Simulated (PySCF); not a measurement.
A structure optimised at ωB97X-D3(BJ)/def2-SVP, used in a PySCF frequency run:

```
C
H 1 1.1082
O 1 1.4268 2 111.41
C 3 1.4178 1 87.39 2 -113.07
H 4 1.1079 3 112.39 1 114.72
O 4 1.4178 5 112.39 3 103.32
C 4 1.4753 5 109.66 3 -128.34
C 7 1.2078 5 149.12 4 180.00
H 8 1.0766 5 160.64 4 180.00
C 1 1.5064 2 111.95 3 129.28
H 10 1.0994 1 109.72 2 -180.00
H 10 1.1008 11 109.41 1 120.48
H 10 1.1008 11 109.41 12 119.03
```

### Question
Write its SMILES, formula and point group.

### Answer
C#C[C@H]1O[C@@H](C)O1, C5H6O2, Cs

### Question
What are its rotational constants (standard atomic weights)?

### Answer
5.6811, 1.9072, 1.7854 GHz
